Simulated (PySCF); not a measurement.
Isomers of C7H14N2.

All values: PBE0/pcSseg-1 (PySCF) at GFN2-xTB geometries, gas phase, one conformer each.

Question: Rank by LUMO energy, highest first.
A. `[CH3:1][CH2:2][CH2:3][CH2:4][N:5]1[CH2:6][CH2:7][CH:8]=[N:9]1` with C1–C2–C3–C4 -179°, C2–C3–C4–N5 -62°, C3–C4–N5–C6 -64°
B. `[CH2:1]=[CH:2][N:3]1[NH:4][CH2:5][CH2:6][C@@H:7]1[CH2:8][CH3:9]` with C1–C2–N3–N4 19°, C6–C7–C8–C9 177°, C2–N3–N4–C5 105°, N3–N4–C5–C6 37°, N4–C5–C6–C7 -26°, C5–C6–C7–C8 126°
C. `[CH3:1][CH2:2]/[CH:3]=[N:4]\[N:5]=[CH:6]/[CH:7]([CH3:8])[CH3:9]` with C1–C2–C3–N4 133°, C3–N4–N5–C6 100°, N5–C6–C7–C8 -129°
D. `[CH2:1]=[CH:2]/[C:3]([CH2:4][CH2:5][CH2:6][CH3:7])=[N:8]\[NH2:9]` with C1–C2–C3–C4 2°, C2–C3–C4–C5 178°, C3–C4–C5–C6 177°, C4–C5–C6–C7 180°, C3–N8–N9–H -160° and -22°
E. `[CH3:1][CH2:2][C@@H:3]1[CH:4]=[N:5][N:6]([CH2:7][CH3:8])[CH2:9]1` with C1–C2–C3–C4 -70°, N5–N6–C7–C8 -150°, C2–C3–C4–N5 -113°, C4–N5–N6–C7 -152°, N5–N6–C9–C3 13°, C2–C3–C9–N6 108°

Answer: B (1.12 eV), A (0.60 eV), E (0.38 eV), C (0.06 eV), D (-0.85 eV).

Question: Rank by the highest IAO charge on any atom, highest value first.
A. `[CH3:1][CH:2]([CH3:3])[CH2:4][N:5]1[CH2:6][CH2:7][CH:8]=[N:9]1` with C1–C2–C4–N5 175°, C2–C4–N5–C6 -66°
B. `[CH2:1]=[CH:2][N:3]1[NH:4][CH2:5][CH2:6][C@@H:7]1[CH2:8][CH3:9]` with C1–C2–N3–N4 19°, C6–C7–C8–C9 177°, C2–N3–N4–C5 105°, N3–N4–C5–C6 37°, N4–C5–C6–C7 -26°, C5–C6–C7–C8 126°
C. `[CH2:1]=[CH:2]/[C:3]([CH2:4][CH2:5][CH2:6][CH3:7])=[N:8]\[NH2:9]` with C1–C2–C3–C4 2°, C2–C3–C4–C5 178°, C3–C4–C5–C6 177°, C4–C5–C6–C7 180°, C3–N8–N9–H -160° and -22°
D. `[CH3:1][CH2:2][NH:3][N:4]=[C:5]1[CH2:6][CH2:7][CH2:8][CH2:9]1` with C1–C2–N3–N4 -80°, C2–N3–N4–C5 157°, N4–C5–C6–C7 -162°, C5–C6–C7–C8 -34°, C6–C7–C8–C9 40°, C7–C8–C9–C5 -29°

Answer: C (+0.283 e), B (+0.248 e), D (+0.222 e), A (+0.157 e).

Question: Rank by HOMO–LUMO gap, highest first.
A. `[CH3:1][NH:2][N:3]=[C:4]1[CH2:5][CH2:6][CH2:7][CH2:8][CH2:9]1` with C1–N2–N3–C4 158°, N3–C4–C5–C6 120°, C4–C5–C6–C7 56°, C5–C6–C7–C8 -58°, C6–C7–C8–C9 58°
B. `[CH3:1][CH2:2][C@@H:3]1[CH:4]=[N:5][N:6]([CH2:7][CH3:8])[CH2:9]1` with C1–C2–C3–C4 -70°, N5–N6–C7–C8 -150°, C2–C3–C4–N5 -113°, C4–N5–N6–C7 -152°, N5–N6–C9–C3 13°, C2–C3–C9–N6 108°
C. `[CH3:1][CH2:2]/[CH:3]=[N:4]\[N:5]=[CH:6]/[CH:7]([CH3:8])[CH3:9]` with C1–C2–C3–N4 133°, C3–N4–N5–C6 100°, N5–C6–C7–C8 -129°
D. `[CH2:1]=[CH:2]/[C:3]([CH2:4][CH2:5][CH2:6][CH3:7])=[N:8]\[NH2:9]` with C1–C2–C3–C4 2°, C2–C3–C4–C5 178°, C3–C4–C5–C6 177°, C4–C5–C6–C7 180°, C3–N8–N9–H -160° and -22°
E. `[CH3:1]/[CH:2]=[N:3]\[N:4]=[CH:5]\[C:6]([CH3:7])([CH3:8])[CH3:9]` with C2–N3–N4–C5 -98°

Answer: E (6.75 eV), C (6.63 eV), A (6.44 eV), B (6.07 eV), D (5.28 eV).

All values together:

| SMILES | μ (D) | HOMO (eV) | LUMO (eV) | lowest IAO charge (e) | highest IAO charge (e) | lowest Hirshfeld charge (e) | highest Hirshfeld charge (e) |
| --- | --- | --- | --- | --- | --- | --- | --- |
| CNN=C1CCCCC1 | 1.75 | -5.80 | 0.65 | -0.300 (C) | +0.223 (H) | -0.111 (N) | +0.106 (H) |
| CCCCN1CCC=N1 | 1.97 | -5.49 | 0.60 | -0.416 (C) | +0.157 (H) | -0.118 (C) | +0.050 (H) |
| C/C=N\N=C\C(C)(C)C | 1.95 | -6.68 | 0.07 | -0.459 (C) | +0.159 (H) | -0.126 (C) | +0.051 (H) |
| CC[C@@H]1C=NN(CC)C1 | 2.07 | -5.69 | 0.38 | -0.424 (C) | +0.160 (H) | -0.122 (C) | +0.050 (H) |
| C=CCN(NC)C1CC1 | 1.09 | -6.35 | 0.28 | -0.326 (C) | +0.215 (H) | -0.121 (N) | +0.096 (H) |
| CC/C=N\N=C/C(C)C | 2.31 | -6.58 | 0.06 | -0.416 (C) | +0.148 (H) | -0.116 (C) | +0.045 (H) |
| CCNN=C1CCCC1 | 1.76 | -5.80 | 0.60 | -0.438 (C) | +0.222 (H) | -0.128 (C) | +0.105 (H) |
| CC(C)CN1CCC=N1 | 2.09 | -5.46 | 0.60 | -0.419 (C) | +0.157 (H) | -0.126 (C) | +0.050 (H) |
| C=CCNN1CCCC1 | 1.45 | -6.18 | 0.33 | -0.325 (C) | +0.214 (H) | -0.118 (N) | +0.095 (H) |
| C=CN1NCC[C@@H]1CC | 2.69 | -5.60 | 1.12 | -0.421 (C) | +0.248 (H) | -0.168 (C) | +0.109 (H) |
| CC1=NN(C(C)C)CC1 | 1.86 | -5.38 | 0.69 | -0.439 (C) | +0.164 (H) | -0.130 (C) | +0.049 (H) |
| C=C/C(CCCC)=N\N | 1.92 | -6.13 | -0.85 | -0.415 (C) | +0.283 (H) | -0.154 (N) | +0.131 (H) |

Conformers: `[CH3:1][NH:2][N:3]=[C:4]1[CH2:5][CH2:6][CH2:7][CH2:8][CH2:9]1` with C1–N2–N3–C4 158°, N3–C4–C5–C6 120°, C4–C5–C6–C7 56°, C5–C6–C7–C8 -58°, C6–C7–C8–C9 58°; `[CH3:1][CH2:2][CH2:3][CH2:4][N:5]1[CH2:6][CH2:7][CH:8]=[N:9]1` with C1–C2–C3–C4 -179°, C2–C3–C4–N5 -62°, C3–C4–N5–C6 -64°; `[CH3:1]/[CH:2]=[N:3]\[N:4]=[CH:5]\[C:6]([CH3:7])([CH3:8])[CH3:9]` with C2–N3–N4–C5 -98°; `[CH3:1][CH2:2][C@@H:3]1[CH:4]=[N:5][N:6]([CH2:7][CH3:8])[CH2:9]1` with C1–C2–C3–C4 -70°, N5–N6–C7–C8 -150°, C2–C3–C4–N5 -113°, C4–N5–N6–C7 -152°, N5–N6–C9–C3 13°, C2–C3–C9–N6 108°; `[CH2:1]=[CH:2][CH2:3][N:4]([NH:5][CH3:6])[CH:7]1[CH2:8][CH2:9]1` with C1–C2–C3–N4 131°, C2–C3–N4–N5 -72°, C3–N4–N5–C6 89°, C3–N4–C7–C8 -89°; `[CH3:1][CH2:2]/[CH:3]=[N:4]\[N:5]=[CH:6]/[CH:7]([CH3:8])[CH3:9]` with C1–C2–C3–N4 133°, C3–N4–N5–C6 100°, N5–C6–C7–C8 -129°; `[CH3:1][CH2:2][NH:3][N:4]=[C:5]1[CH2:6][CH2:7][CH2:8][CH2:9]1` with C1–C2–N3–N4 -80°, C2–N3–N4–C5 157°, N4–C5–C6–C7 -162°, C5–C6–C7–C8 -34°, C6–C7–C8–C9 40°, C7–C8–C9–C5 -29°; `[CH3:1][CH:2]([CH3:3])[CH2:4][N:5]1[CH2:6][CH2:7][CH:8]=[N:9]1` with C1–C2–C4–N5 175°, C2–C4–N5–C6 -66°; `[CH2:1]=[CH:2][CH2:3][NH:4][N:5]1[CH2:6][CH2:7][CH2:8][CH2:9]1` with C1–C2–C3–N4 101°, C2–C3–N4–N5 70°, C3–N4–N5–C6 142°, N4–N5–C6–C7 131°, N5–C6–C7–C8 -26°, C6–C7–C8–C9 37°, C7–C8–C9–N5 -36°; `[CH2:1]=[CH:2][N:3]1[NH:4][CH2:5][CH2:6][C@@H:7]1[CH2:8][CH3:9]` with C1–C2–N3–N4 19°, C6–C7–C8–C9 177°, C2–N3–N4–C5 105°, N3–N4–C5–C6 37°, N4–C5–C6–C7 -26°, C5–C6–C7–C8 126°; `[CH3:1][C:2]1=[N:3][N:4]([CH:5]([CH3:6])[CH3:7])[CH2:8][CH2:9]1` with N3–N4–C5–C6 159°; `[CH2:1]=[CH:2]/[C:3]([CH2:4][CH2:5][CH2:6][CH3:7])=[N:8]\[NH2:9]` with C1–C2–C3–C4 2°, C2–C3–C4–C5 178°, C3–C4–C5–C6 177°, C4–C5–C6–C7 180°, C3–N8–N9–H -160° and -22°.

Time and hardware: 12 timed runs behind this (PBE0/pcSseg-1 NMR shielding; inputs of 23 atoms) took 22 s to 3.1 min of wall time each (median 56 s), on one thread of AMD EPYC 9R45 or Arm Neoverse V1 (where recorded). Some hosts were shared, so the times are rough.
